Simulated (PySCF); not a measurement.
Lr⁸³⁺: ionisation energy

Lr⁸³⁺ [Ar] 3d2 [3d3/2^2, M_J = 2] → Lr⁸⁴⁺ [Ar] 3d1 [3d3/2^1, M_J = 3/2], as a difference of total energies. All numbers are calculated (PySCF 2.14, the two-component X2C-1e Hamiltonian, in an uncontracted even-tempered set (14 s from 36 bohr⁻², ratio 2.8; 13 p from 46 bohr⁻², ratio 2.8; 8 d from 46 bohr⁻², ratio 2.8; 3 f from 140 bohr⁻², ratio 3)). Correlated levels: [Ne] frozen; the 68 highest virtual spinors dropped. "Screened" scales the spin-orbit matrix elements by Boettger's factors to mimic the two-electron term; Breit and QED terms are absent.

```tsv
method	ionisation energy (eV)
GHF (spin-free)	11716.6
GMP2 (spin-free)	11716.3
GHF (screened spin-orbit)	11920.7
GMP2 (screened spin-orbit)	11920.7
```

Breit and QED terms and the two-electron picture change are absent.

The spin-free rows relax to the high-spin LS determinant and lack the spin-orbit shift.

The labels give the starting determinants; with spin-orbit coupling the two ends relaxed to ⟨J²⟩ = 6.00, ⟨L²⟩ = 10.20, ⟨S²⟩ = 1.73 and ⟨J²⟩ = 3.75, ⟨L²⟩ = 6.28, ⟨S²⟩ = 1.03.

For comparison: 11910 ± 190 eV (theoretical estimate listed by NIST; NIST Atomic Spectra Database, ionization energies).
